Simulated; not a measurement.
Results of a calculation; reference values are marked as such.
Cn, 112 electrons, occupied as [Rn] 5f14 6d10 7s2 (a chosen configuration; the ground configuration is not known). Level of theory: scalar-relativistic Kohn-Sham, LDA (Slater exchange, Perdew-Wang correlation), spin-polarised, spherical densities, finite nucleus; Fermi nuclear charge, rms radius 6.07 fm (estimated from 0.836 A^(1/3) + 0.57 fm) (a radial shooting solver on a logarithmic mesh with Libxc functionals).

Local quantities along the radius. ELF = 1/(1 + alpha^2) is the electron localisation function; alpha = (tau - tau_W)/tau_unif compares the Pauli kinetic energy density with that of the uniform gas (summed over spins). tau is taken from the large components.

r (bohr)    ELF    alpha
0.001438  0.999  0.02541
0.001997  0.999  0.03729
0.002794  0.996  0.06036
0.003879  0.988   0.1079
0.005428  0.952   0.2238
0.007535  0.794   0.5097
0.01054   0.451    1.104
0.01475   0.343    1.383
0.02048   0.571   0.8669
0.02866   0.754   0.5716
0.03979   0.616   0.7898
0.05568   0.348    1.369
0.07791   0.601   0.8149
0.1082    0.641   0.7480
0.1513    0.339    1.397
0.2101    0.661   0.7157
0.294     0.530   0.9408
0.4114    0.381    1.276
0.5711    0.644   0.7440
0.7991    0.450    1.105
1.109     0.514   0.9721
1.552     0.538   0.9261
2.155     0.482    1.037
3.016     0.356    1.346
4.22      0.112    2.817
5.858     0.008    11.23
8.197     0.000    111.6

On this mesh the ELF has minima near r = 0.015, 0.056, 0.15, 0.35, 0.80 bohr, which separate the shells, and maxima near 0.029 (0.75), 0.091 (0.69), 0.25 (0.69), 0.57 (0.64), 1.3 (0.55).

Time and hardware: the calculation behind this took 0.57 s of wall time on one thread (processor not recorded).
